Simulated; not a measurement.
The numbers below are computed, except where a source is named.
Og, configuration [Rn] 5f14 6d10 7s2 7p6 (a chosen configuration; the ground configuration is not known). Level of theory: scalar-relativistic Kohn-Sham, B86b exchange with PBE correlation, spin-polarised, spherical densities, point nucleus (a radial shooting solver on a logarithmic mesh with Libxc functionals).

Radial electron density D(r) = 4 pi r^2 rho(r):

r (bohr),D(r) (e/bohr)
0.001286,123.8
0.001757,150.5
0.002419,175.7
0.003305,192.7
0.004552,196.2
0.006219,183.8
0.008564,163.4
0.0117,157.1
0.01598,184.4
0.02201,234.7
0.03007,251.1
0.04141,213.1
0.05657,204.3
0.07791,250.2
0.1064,220.1
0.1454,175.8
0.2002,199.9
0.2736,129.7
0.3767,85.05
0.5147,82.70
0.7088,47.46
0.9683,28.48
1.323,15.87
1.822,7.639
2.489,3.878
3.427,1.489
4.682,0.3276
6.448,0.03111
8.809,0.001117

D(r) has 5 maxima, at r = 0.00414, 0.0280, 0.0837, 0.195, 0.446 bohr, and minima at 0.0108, 0.0502, 0.142, 0.368 bohr, inside which lie 1.75, 10.31, 30.19, 62.97 electrons.

The run behind this needed 0.4 s on one thread (processor not recorded).
